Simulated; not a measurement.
```yaml
crystal:
  periodic: [false, false, false]
  atoms:
    - {symbol: C, position_ang: [6.113534, -0.002927, -1.421371]}
    - {symbol: C, position_ang: [5.662575, 1.081770, -0.650292]}
    - {symbol: C, position_ang: [4.913822, 0.854930, 0.514780]}
    - {symbol: C, position_ang: [4.612003, -0.467079, 0.896857]}
    - {symbol: S, position_ang: [3.710671, -0.765451, 2.415216]}
    - {symbol: C, position_ang: [2.029178, -0.720255, 1.896874]}
    - {symbol: C, position_ang: [1.615876, -0.530021, 0.555847]}
    - {symbol: C, position_ang: [0.258497, -0.507792, 0.229770]}
    - {symbol: C, position_ang: [-0.696530, -0.678395, 1.248959]}
    - {symbol: S, position_ang: [-2.450438, -0.646496, 0.937555]}
    - {symbol: C, position_ang: [-2.616887, -1.127109, -0.790712]}
    - {symbol: C, position_ang: [-2.686765, -2.510558, -1.032861]}
    - {symbol: C, position_ang: [-2.805453, -2.951766, -2.357920]}
    - {symbol: C, position_ang: [-2.866732, -2.020828, -3.408567]}
    - {symbol: C, position_ang: [-2.808589, -0.642744, -3.142251]}
    - {symbol: C, position_ang: [-2.682900, -0.179299, -1.823490]}
    - {symbol: C, position_ang: [-2.927053, 1.092426, 0.961758]}
    - {symbol: C, position_ang: [-1.976324, 2.120997, 0.881839]}
    - {symbol: C, position_ang: [-2.429335, 3.448551, 0.920177]}
    - {symbol: C, position_ang: [-3.800960, 3.727768, 1.038516]}
    - {symbol: C, position_ang: [-4.734705, 2.681705, 1.127146]}
    - {symbol: C, position_ang: [-4.302958, 1.348361, 1.097926]}
    - {symbol: C, position_ang: [-0.307586, -0.888782, 2.588167]}
    - {symbol: C, position_ang: [1.048703, -0.902296, 2.906319]}
    - {symbol: C, position_ang: [5.068073, -1.558376, 0.132199]}
    - {symbol: C, position_ang: [5.817934, -1.319490, -1.030284]}
    - {symbol: H, position_ang: [6.708215, 0.179242, -2.330055]}
    - {symbol: H, position_ang: [5.904594, 2.112967, -0.951481]}
    - {symbol: H, position_ang: [4.566857, 1.695546, 1.135176]}
    - {symbol: H, position_ang: [2.368230, -0.403786, -0.235444]}
    - {symbol: H, position_ang: [-0.051858, -0.371451, -0.816703]}
    - {symbol: H, position_ang: [-2.648052, -3.232626, -0.202737]}
    - {symbol: H, position_ang: [-2.861857, -4.030885, -2.567456]}
    - {symbol: H, position_ang: [-2.968553, -2.373165, -4.445799]}
    - {symbol: H, position_ang: [-2.864914, 0.083818, -3.966737]}
    - {symbol: H, position_ang: [-2.647143, 0.898727, -1.607086]}
    - {symbol: H, position_ang: [-0.902901, 1.892453, 0.802944]}
    - {symbol: H, position_ang: [-1.700336, 4.271010, 0.861760]}
    - {symbol: H, position_ang: [-4.145152, 4.772301, 1.071299]}
    - {symbol: H, position_ang: [-5.808054, 2.903085, 1.231129]}
    - {symbol: H, position_ang: [-5.026862, 0.522320, 1.178009]}
    - {symbol: H, position_ang: [-1.060434, -1.037940, 3.377027]}
    - {symbol: H, position_ang: [1.360497, -1.063697, 3.949602]}
    - {symbol: H, position_ang: [4.838787, -2.585937, 0.453885]}
    - {symbol: H, position_ang: [6.181295, -2.168827, -1.629478]}
basis:
  gaussian: {orbitals: "6-31G*", fitting: {mean_field: def2-universal-jkfit}}
total_charge: 1
hamiltonian: {xc: {name: HF}}
correlation: {active_space: {window: {electrons: 3, orbitals: 2}}}
scf: {lower_state_search: light}
output: {forces: true}
```

```sh
$ dft run in.yaml --threads 2 --pin off --events-out ev --progress --plain --max-ram 22528MiB --backend cuda --devices 0, --max-vram 18GiB
```

Shortened log:

```
Functional definition: HF
  name "HF"
  cite "Fock, Z. Phys. 61, 126 (1930) doi:10.1007/BF01340294"
  parent pbe
  exchange = exact_x
  correlation = 0
2398 factors; integrals over basis functions are off by at most 6.6e-2 eV
mean field evaluation 1: about -46646.4093 eV, gradient 6.2e1 eV
mean field evaluation 2: about -46656.8929 eV, gradient 2.6e1 eV
mean field evaluation 4: about -46658.8222 eV, gradient 3.1e0 eV
mean field evaluation 8: about -46658.8530 eV, gradient 3.0e-4 eV
mean field -46658.85300134 eV, -1714.6812212927 hartree, gradient 1.8e-6 eV, S^2 0.000000; 0 other end points of the search recorded, 0 dependent functions left out
reference -46658.85300134 eV, -1714.6812212927 hartree; 97, 97 occupied and 339, 339 virtual orbitals, 2398 factors
Error: 3 electrons in 2 orbitals form no window around the highest filled level of the reference
```

In this input the active space doesn't fit the electrons. The run stopped with an error.

The calculation behind this (45 atoms in its input) lasted 2.4 s of wall time on one NVIDIA H100 GPU, with 2 threads of AMD EPYC 7R13. The host and GPU were shared with other jobs. The program was a development build.
